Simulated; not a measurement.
Results of a calculation; reference values are marked as such.
Q: Rf, 104 electrons, occupied as [Rn] 5f14 6d2 7s2. Code: a radial shooting solver on a logarithmic mesh with Libxc functionals. Model: scalar-relativistic Kohn-Sham, exchange-only r2SCAN, spin-unpolarised, spherical densities, finite nucleus; meta-GGA in the generalised Kohn-Sham scheme; Fermi nuclear charge, rms radius 5.95 fm (estimated from 0.836 A^(1/3) + 0.57 fm). Some entries of the table are withheld. Estimate them.

orbital,occ.,eigenvalue (eV),<r^2> (bohr^2),<1/r> (bohr^-1)
1s,2,-157809.8,0.0001811,156.3
2s,2,-31052.99,0.002659,36.95
2p,6,(1),0.002577,28.36
3s,2,-8155.388,0.01711,13.41
3p,6,-6370.304,0.01948,11.06
3d,10,(2),0.01647,10.07
4s,2,-2231.893,0.07708,5.874
4p,6,-1650.587,0.09361,4.972
4d,10,-1166.302,0.1011,4.471
4f,14,-690.1336,0.09412,4.122
5s,2,-529.2289,0.3110,2.723
5p,6,-342.0680,0.4053,2.292
5d,10,-172.4043,0.5383,1.939
6s,2,-78.0070,1.469,1.168
6p,6,-33.6484,2.405,0.8884
5f,14,-17.0109,1.068,1.409
7s,2,-5.2296,12.89,0.3726
6d,2,-1.2397,10.92,0.4609
7p,0,-0.5431,43.49,(3)

A: 
(1) 2p eigenvalue (eV): -24464.65
(2) 3d eigenvalue (eV): -5106.565
(3) 7p <1/r> (bohr^-1): 0.2164

Time and hardware: the calculation behind this needed 0.26 s on one thread of Arm Neoverse N1. The host was shared, so the time is rough.
